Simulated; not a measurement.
AgF (SMILES [F][Ag]), singlet, geometry from GFN2-xTB (such geometries of metal compounds can be far from the true shape) (core potentials on Ag).

The input:
Input:
```yaml
crystal:
  periodic: [false, false, false]
  atoms:
    - {symbol: Ag, position_ang: [-0.00000000, -0.00000000, -0.31678493]}
    - {symbol: F, position_ang: [0.00000000, 0.00000000, 1.65432128]}
basis:
  gaussian:
    orbitals: def2-SVP
hamiltonian:
  xc: hf
magnetization: {spin_polarized: false}
correlation: {active_space: {window: {electrons: 4, orbitals: 5}}}
```

**Question.** What is the computed number of basis functions (CASSCF(4,5)/def2-SVP run with an electronic-structure code)?

**Answer.** 45

**Question.** Give the total energy at the level CASSCF(4,5)/def2-SVP.

**Answer.** -245.4810 Eh
